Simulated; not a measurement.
The numbers below are computed, except where a source is named.
All-electron atom: Bk39+ in [Kr] 4d10 4f12. Code: a radial shooting solver on a logarithmic mesh with Libxc functionals. Model: scalar-relativistic Kohn-Sham, SCAN, spin-polarised, spherical densities, finite nucleus; open shells are filled with parallel spins first (spin-orbit coupling, left out, can overturn this in heavy ions); meta-GGA in the generalised Kohn-Sham scheme; Fermi nuclear charge, rms radius 5.82 fm (estimated from 0.836 A^(1/3) + 0.57 fm).

Normalised radial functions P(r) = r R(r), r in bohr:

r,4f up
0.0007413,0.0000
0.0008358,0.0000
0.0009424,0.0000
0.001063,0.0000
0.001198,0.0000
0.001362,0.0000
0.001535,0.0000
0.001731,0.0000
0.001952,0.0000
0.0022,0.0000
0.002481,0.0000
0.002797,0.0000
0.003154,0.0000
0.003556,0.0000
0.004009,0.0000
0.004521,0.0000
0.005097,0.0000
0.005747,0.0001
0.006479,0.0001
0.007306,0.0002
0.008237,0.0003
0.009362,0.0004
0.01056,0.0007
0.0119,0.0011
0.01342,0.0016
0.01513,0.0025
0.01706,0.0038
0.01923,0.0057
0.02169,0.0086
0.02445,0.0129
0.02757,0.0192
0.03108,0.0284
0.03505,0.0416
0.03951,0.0604
0.04455,0.0867
0.05023,0.1231
0.05664,0.1726
0.06437,0.2435
0.07258,0.3307
0.08183,0.4413
0.09226,0.5779
0.104,0.7403
0.1173,0.9265
0.1322,1.1305
0.1491,1.3428
0.1681,1.5492
0.1895,1.7289
0.2137,1.8628
0.241,1.9321
0.2717,1.9231
0.3063,1.8297
0.3454,1.6570
0.3894,1.4214
0.4426,1.1292
0.499,0.8484
0.5626,0.5896
0.6344,0.3752
0.7153,0.2159
0.8064,0.1108
0.9093,0.0500
1.025,0.0195

4f up: eigenvalue -1784.1 eV, 0 radial nodes, <r> = 0.301 bohr, 90 % of the charge inside 0.455 bohr.

Time and hardware: the calculation behind this took 0.2 s on one thread (processor not recorded).
